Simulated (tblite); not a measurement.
Level: GFN2-xTB in tblite, geometry and Hessian alike; calculated harmonic values, unscaled, isolated species. The method is semi-empirical: single wavenumbers can be off by several per cent or more. Modes of hydrogen on germanium, phosphorus and silicon can be 10 to 20 % off. One conformer each. Thermal functions are those of the rigid rotor and harmonic oscillator, without mixing of conformers.

Question: Order these by their zero-point energy, highest first (kcal/mol).
A. `CP(CP)CP`
B. `CP(P)CCP`
C. `C1CC[N]([Ga]2[CH2]CC[CH2]2)C1`
D. `C(=C/C#N)(/C(O)=O)CC`
E. `CCO[C@@H]1CC[SiH2]O1`
F. `C=CC[C@@H]1C=C[S@](=O)CC1`
G. `[GeH]1([N](C)C)[CH2]C=C[CH2]1`

Answer: C (139.5), F (112.7), G (108.0), E (102.0), B (80.0), A (79.0), D (74.9).

```json
{"SMILES": "C1CC[N]([Ga]2[CH2]CC[CH2]2)C1", "atoms": "26", "mass (u)": "195.05", "symmetry number": "1", "modes under 300 cm⁻¹": "9", "ZPE (kcal/mol)": "139.5", "S translation (cal/(mol K))": "41.7", "S rotation": "30.4", "S vibration": "41.6", "S": "113.8", "Cp": "45.8"}
{"SMILES": "C=CC[C@@H]1C=C[S@](=O)CC1", "atoms": "22", "mass (u)": "156.06", "symmetry number": "1", "modes under 300 cm⁻¹": "8", "ZPE (kcal/mol)": "112.7", "S translation (cal/(mol K))": "41.1", "S rotation": "30.2", "S vibration": "31.5", "S": "102.9", "Cp": "41.9"}
{"SMILES": "C[N](C)[GeH]1[CH2]C=C[CH2]1", "atoms": "21", "mass (u)": "173.03", "symmetry number": "1", "modes under 300 cm⁻¹": "8", "ZPE (kcal/mol)": "108.0", "S translation (cal/(mol K))": "41.4", "S rotation": "29.1", "S vibration": "32.0", "S": "102.5", "Cp": "41.3"}
{"SMILES": "CCO[C@@H]1CC[SiH2]O1", "atoms": "20", "mass (u)": "132.06", "symmetry number": "1", "modes under 300 cm⁻¹": "6", "ZPE (kcal/mol)": "102.0", "S translation (cal/(mol K))": "40.6", "S rotation": "28.9", "S vibration": "27.2", "S": "96.7", "Cp": "37.6"}
{"SMILES": "CP(P)CCP", "atoms": "17", "mass (u)": "140.01", "symmetry number": "1", "modes under 300 cm⁻¹": "9", "ZPE (kcal/mol)": "80.0", "S translation (cal/(mol K))": "40.7", "S rotation": "29.6", "S vibration": "30.6", "S": "101.0", "Cp": "37.5"}
{"SMILES": "CP(CP)CP", "atoms": "17", "mass (u)": "140.01", "symmetry number": "1", "modes under 300 cm⁻¹": "9", "ZPE (kcal/mol)": "79.0", "S translation (cal/(mol K))": "40.7", "S rotation": "29.2", "S vibration": "32.0", "S": "102.0", "Cp": "37.9"}
{"SMILES": "CC/C(=C/C#N)C(=O)O", "atoms": "16", "mass (u)": "125.05", "symmetry number": "1", "modes under 300 cm⁻¹": "7", "ZPE (kcal/mol)": "74.9", "S translation (cal/(mol K))": "40.4", "S rotation": "29.1", "S vibration": "29.4", "S": "98.9", "Cp": "35.6"}
```

Entropies and Cp are for 298.15 K and 1 bar.

Cost: 3 of the runs behind this (GFN2-xTB harmonic vibrations; inputs of 20 to 26 atoms) needed 1.3 to 1.7 s of wall time each, on one thread of various Arm Neoverse and Intel Xeon processors. The hosts were shared with other jobs.
